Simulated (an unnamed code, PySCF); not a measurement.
System: C₄H₅, net charge 0, doublet state. 
Geometry from a B3LYP-D3(BJ)/def2-TZVP (unnamed code) optimisation:
SMILES: CC1=C[CH]1
```xyz
9

C      1.5704    -0.0434    -0.0304
C      0.1025     0.0124     0.0296
C     -0.9996     0.6074     0.4180
C     -1.1416    -0.6389    -0.3274
H      1.9202    -0.9881     0.3956
H      1.9055    -0.0252    -1.0707
H      2.0337     0.7835     0.5078
H     -1.4719     1.4219     0.9387
H     -1.5777    -0.8170    -1.3107
```
Charge 0, spin multiplicity 2.

Total electronic energies in hartree. Frozen core in correlated methods unless marked; unrestricted references for open shells; no spin-orbit coupling. Non-relativistic. CBS marks a two-point X^-3 extrapolation of the correlation energy; Hartree-Fock from the larger set. The bracket is a focal-point correction in the basis named.

```json
[
 {"level": "HF/aug-cc-pVDZ", "program": "unnamed code", "energy (Eh)": "-154.25708"},
 {"level": "HF/cc-pVDZ", "program": "unnamed code", "energy (Eh)": "-154.25175"},
 {"level": "PBE-D4/def2-TZVPD", "program": "unnamed code + dftd4", "energy (Eh)": "-155.12945"},
 {"level": "BLYP-D3(BJ)/def2-TZVPD", "program": "unnamed code + dftd3", "energy (Eh)": "-155.27256"},
 {"level": "BLYP/def2-TZVPD", "program": "unnamed code", "energy (Eh)": "-155.26108"},
 {"level": "r2SCAN/def2-TZVPD", "program": "unnamed code", "energy (Eh)": "…"},
 {"level": "B97M-V/def2-TZVPD", "program": "unnamed code", "energy (Eh)": "…"},
 {"level": "M06-2X/def2-TZVPD", "program": "PySCF", "energy (Eh)": "-155.26122"},
 {"level": "CAM-B3LYP/def2-TZVPD", "program": "unnamed code", "energy (Eh)": "…"},
 {"level": "wB97M-V/def2-TZVPD", "program": "unnamed code", "energy (Eh)": "-155.25523"},
 {"level": "RPA@PBE/cc-pVQZ", "program": "unnamed code", "energy (Eh)": "-155.37479"},
 {"level": "SCS-MP2/cc-pVTZ", "program": "unnamed code", "energy (Eh)": "-154.91158"},
 {"level": "CCSD/STO-3G", "program": "unnamed code", "energy (Eh)": "-152.61463"},
 {"level": "CCSD(T) with core electrons/cc-pwCVTZ", "program": "unnamed code", "energy (Eh)": "-155.18074"},
 {"level": "RI-MP2/CBS(aug-cc-pVTZ,aug-cc-pVQZ)+[CCSD(T)-MP2]/aug-cc-pVTZ", "program": "unnamed code", "energy (Eh)": "-155.0565"}
]
```

Task: What belongs in the gaps?

Result: 
- r2SCAN/def2-TZVPD, energy (Eh): -155.23934
- B97M-V/def2-TZVPD, energy (Eh): -155.34013
- CAM-B3LYP/def2-TZVPD, energy (Eh): -155.24162
